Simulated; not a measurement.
Reactions of `BC(=C)O[SiH2]F`.

Computed with an electronic-structure code on PBE0-D4/def2-TZVP structures; ΔE is electronic, products minus reactants. CCSD(T)/CBS adds triple-zeta CCSD(T) − MP2 to the extrapolated MP2 energy (def2 sets, frozen cores). This one scheme is used for every species, atoms too. Functionals use def2-TZVPP. No spin–orbit coupling; open shells (•) take unrestricted orbitals. Spin–orbit coupling would lower the free atoms: a little for B, C, F, O, Si. Bonds to Ge are less sure, by a few kJ/mol each and by 10 to 20 or more in all where they break to atoms, as the def2 sets lack core-valence functions. Scalar relativity is left out up to krypton. Each species was taken in one conformer, which may not be the lowest.

```json
{"reaction": "`BC(=C)O[SiH2]F` + `CN[SiH2]Cl` → `CN([SiH2]F)[SiH2]Cl` + `BC(=C)O`", "HF/CBS(def2) (kcal/mol)": "10.1", "ωB97X-V (kcal/mol)": "6.2", "CCSD(T)/CBS(def2) (kcal/mol)": "5.8"}
{"reaction": "`BC(=C)O[SiH2]F` + `FC1N[SiH2]1` → `BN1[SiH2]C1F` + `C=CO[SiH2]F`", "HF/CBS(def2) (kcal/mol)": "-28.6", "ωB97X-V (kcal/mol)": "-26.6", "CCSD(T)/CBS(def2) (kcal/mol)": "-26.3"}
{"reaction": "`BC(=C)O[SiH2]F` + `OC(O)F` → `OC(F)O[SiH2]F` + `BC(=C)O`", "HF/CBS(def2) (kcal/mol)": "-2.8", "ωB97X-V (kcal/mol)": "-3.2", "CCSD(T)/CBS(def2) (kcal/mol)": "-2.7"}
{"reaction": "`BC(=C)O[SiH2]F` → `BC(=C)O` + `F[SiH]`", "HF/CBS(def2) (kcal/mol)": "73.2", "ωB97X-V (kcal/mol)": "73.6", "CCSD(T)/CBS(def2) (kcal/mol)": "72.3"}
{"reaction": "`BC(=C)O[SiH2]F` + `C[SiH](C)[GeH3]` → `C[SiH](C)[SiH2]F` + `BC(=C)[O][GeH3]`", "HF/CBS(def2) (kcal/mol)": "26.4", "ωB97X-V (kcal/mol)": "24.3", "CCSD(T)/CBS(def2) (kcal/mol)": "26.1"}
{"reaction": "`BC(=C)O[SiH2]F` + `CN[SiH3]` → `CN([SiH3])[SiH2]F` + `BC(=C)O`", "HF/CBS(def2) (kcal/mol)": "8.2", "ωB97X-V (kcal/mol)": "4.4", "CCSD(T)/CBS(def2) (kcal/mol)": "4.1"}
{"reaction": "`BC(=C)O[SiH2]F` + `C1N[SiH2]1` → `BC(=C)N1C[SiH2]1` + `O[SiH2]F`", "HF/CBS(def2) (kcal/mol)": "-7.8", "ωB97X-V (kcal/mol)": "-8.8", "CCSD(T)/CBS(def2) (kcal/mol)": "-9.9"}
{"reaction": "`BC(=C)O[SiH2]F` + `O[SiH](O)[SiH3]` → `BO[SiH](O)[SiH3]` + `C=CO[SiH2]F`", "HF/CBS(def2) (kcal/mol)": "-31.1", "ωB97X-V (kcal/mol)": "-28.0", "CCSD(T)/CBS(def2) (kcal/mol)": "-27.5"}
{"reaction": "`BC(=C)O[SiH2]F` → B• + 2 C• + F• + 6 H• + O• + Si•", "HF/CBS(def2) (kcal/mol)": "852.7", "ωB97X-V (kcal/mol)": "1136.3", "CCSD(T)/CBS(def2) (kcal/mol)": "1134.1"}
{"reaction": "`BC(=C)O[SiH2]F` + H₂ → `C=CO[SiH2]F` + BH₃", "HF/CBS(def2) (kcal/mol)": "-5.5", "ωB97X-V (kcal/mol)": "1.2", "CCSD(T)/CBS(def2) (kcal/mol)": "2.2"}
```

Largest T1 diagnostic: 0.015, for `F[SiH]`.

Wall-clock times of runs on species here (2 to 14 atoms): PBE0-D4/def2-TZVPP single point (22 runs), 0.05 to 15 s each on 2 to 4 threads, plus one NVIDIA H100 GPU for 2 of the runs; wB97X-V/def2-TZVPP single point (22 runs), 0.15 to 32 s each on 2 to 4 threads, plus one NVIDIA H100 GPU for 2 of the runs; PBE0-D4/def2-TZVP vibrational analysis (12 runs), 0.15 s to 6.5 min each on 2 to 4 threads, plus one NVIDIA H100 GPU for one of the runs; CCSD(T)/def2-TZVPP single point (22 runs), 0.1 s to 24 min each on 2 to 4 threads, plus one NVIDIA H100 GPU for 3 of the runs. They ran on various AMD EPYC, Arm Neoverse and Intel Xeon processors (where recorded). Some hosts and some GPUs were shared, so the times are rough. The program was a development build.
